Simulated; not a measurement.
A series at Sn: from `O=C=[N][Sn]([F])([F])[F]`, ligands are replaced one by one, each step taking up H₂ and setting free H–F; n counts the steps. PBE0-D4/def2-TZVP geometries. Each molecule was computed in one conformer, which needn't be the lowest.

CBS adds triple-zeta CCSD(T) − MP2 to the MP2 limit, frozen cores; atoms without spin–orbit coupling. Elements past krypton have def2 core potentials. Outer-core shells of Sn are correlated without core-valence functions. Spin–orbit coupling is left out.

```json
{"n": "0", "molecule": "`O=C=[N][Sn]([F])([F])[F]`", "atomization energy, CCSD(T)/CBS (kJ/mol)": "?"}
{"n": "1", "molecule": "`O=C=[N][SnH]([F])[F]`", "atomization energy, CCSD(T)/CBS (kJ/mol)": "2829.3"}
{"n": "2", "molecule": "`O=C=[N][SnH2][F]`", "atomization energy, CCSD(T)/CBS (kJ/mol)": "2660.4"}
{"n": "3", "molecule": "`O=C=[N][SnH3]`", "atomization energy, CCSD(T)/CBS (kJ/mol)": "2486.2"}
```

Task: By hand: fit a straight line y = ȳ + b (n − n̄) to the 3 given rows and predict n = 0.

Result: n̄ = 2.000, ȳ = 2658.63; Σ(n − n̄)(y − ȳ) = -343.10, Σ(n − n̄)² = 2.000, so b = -171.55 kJ/mol a step. Prediction: 2658.63 + (-171.55) × (-2.000) = 3001.7 kJ/mol.

Task: By hand: compare with the computed value, 2972.9 kJ/mol, and give the steps along the whole series.

Result: The line misses by -28.8 kJ/mol (computed minus predicted). Steps: -143.6, -168.9, -174.2 kJ/mol.

The steps grow at each stage, from -143.6 to -174.2 kJ/mol, so the series is curved and an end member is harder to predict than an inner one. The miss is 5.9 % of the series' range. The energies themselves are unsure by some kJ/mol a bond, though much of that is common to the series.

Wall times of runs on species here (7 atoms): PBE0-D4/def2-TZVP relaxation (4 runs), 12 to 58 s each on 2 to 4 threads, plus one NVIDIA H100 GPU for one of the runs; PBE0-D4/def2-TZVP vibrational analysis (4 runs), 49 s to 2.2 min each on 2 to 4 threads, plus one NVIDIA H100 GPU for one of the runs. They ran on AMD EPYC 7R13 or Arm Neoverse V2 (where recorded). Some hosts and some GPUs were shared, and the program was a development build.
